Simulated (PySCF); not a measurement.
From one molecule to another.

First species: C2H9FSi2.
SMILES with atom numbers: `[CH3:1][SiH2:2][Si@H:3]([CH3:4])[F:5]` (hydrogens: H6, H7, H8 on C1; H9, H10 on Si2; H11 on Si3; H12, H13, H14 on C4)

Second species: C6H4ClF3.
SMILES with atom numbers: `[CH:1]#[C:2]/[C:3](=[CH:4]\[Cl:5])[CH2:6][C:7]([F:8])([F:9])[F:10]` (hydrogens: H11 on C1; H12 on C4; H13, H14 on C6)

Cartesian coordinates in Å at the GFN2-xTB level; atoms count from 1:
```xyz
14
C6H4ClF3 angstrom
C      1.6564    0.6173   -2.1009
C      0.9768    0.6631   -1.1122
C      0.1691    0.7018    0.0459
C      0.5120    1.3904    1.1392
Cl     1.9446    2.3175    1.2412
C     -1.0980   -0.1185    0.0097
C     -0.8059   -1.5622    0.3905
F     -0.2775   -1.6635    1.6185
F     -1.9260   -2.3045    0.3968
F      0.0441   -2.1632   -0.4488
H      2.2585    0.5771   -2.9589
H     -0.0962    1.4052    2.0302
H     -1.8326    0.2619    0.7210
H     -1.5260   -0.1229   -0.9944
```

Levels: PBE0/def2-SVPD for dipole moment, HOMO energy, LUMO energy, HOMO–LUMO gap, static isotropic polarisability and electronic spatial extent ⟨r²⟩ about the centre of nuclear charge; TDDFT PBE0/def2-SVPD for lowest singlet excitation; TDA PBE0/def2-SVPD for lowest triplet excitation (Tamm–Dancoff); GFN2-xTB for rotational constant A and rotational constant C. Geometries: GFN2-xTB. Each structure is a single optimised conformer of the isolated species, non-relativistic unless stated. Electronic properties by PySCF.

The conformers computed, where there is a choice (atom-mapped SMILES and torsion angles):
- `[CH3:1][SiH2:2][Si@H:3]([CH3:4])[F:5]`: C1–Si2–Si3–C4 -145°
- `[CH:1]#[C:2]/[C:3](=[CH:4]\[Cl:5])[CH2:6][C:7]([F:8])([F:9])[F:10]`: C2–C3–C6–C7 84°, C3–C6–C7–F8 59°

Values for the first species:

```
Dipole moment                                                     : 1.91 D
HOMO energy                                                       : -8.12 eV
LUMO energy                                                       : -0.54 eV
HOMO–LUMO gap                                                     : 7.58 eV
Lowest singlet excitation                                         : 6.28 eV
Lowest triplet excitation (Tamm–Dancoff)                          : 5.44 eV
Static isotropic polarisability                                   : 80.6 au
Electronic spatial extent ⟨r²⟩ about the centre of nuclear charge : 934 bohr²
Rotational constant A                                             : 4.773 GHz
Rotational constant C                                             : 1.392 GHz
```

Estimate the same properties for the second species, and the change in each.

```csv
property,first,second,second less first
dipole moment,1.91 D,1.98 D,+0.07 D
HOMO energy,-8.12 eV,-7.33 eV,+0.79 eV
LUMO energy,-0.54 eV,-1.57 eV,-1.03 eV
HOMO–LUMO gap,7.58 eV,5.76 eV,-1.82 eV
lowest singlet excitation,6.28 eV,5.25 eV,-1.03 eV
lowest triplet excitation (Tamm–Dancoff),5.44 eV,3.18 eV,-2.26 eV
static isotropic polarisability,80.6 au,87.9 au,+7.3 au
electronic spatial extent ⟨r²⟩ about the centre of nuclear charge,934 bohr²,1870 bohr²,+936 bohr²
rotational constant A,4.773 GHz,1.951 GHz,-2.822 GHz
rotational constant C,1.392 GHz,0.556 GHz,-0.836 GHz
```

On the first: The principal polarisabilities are 68.8, 76.9 and 96.0 au; their mean is the isotropic value. No computed singlet falls in the visible range (750 to 380 nm, 1.65 to 3.26 eV); S1 lies 3.02 eV above its blue end.

On the second: The 6 singlets span 5.25 to 6.69 eV, and their oscillator strengths add up to 0.36.

Cost: of two timed runs behind this (TDDFT PBE0/def2-SVPD; inputs of 14 atoms), the shorter took 18 s of wall time and the longer 48 s, on one thread of Arm Neoverse V2 or Intel Xeon Platinum 8488C. The hosts were shared with other jobs, which can slow a run.
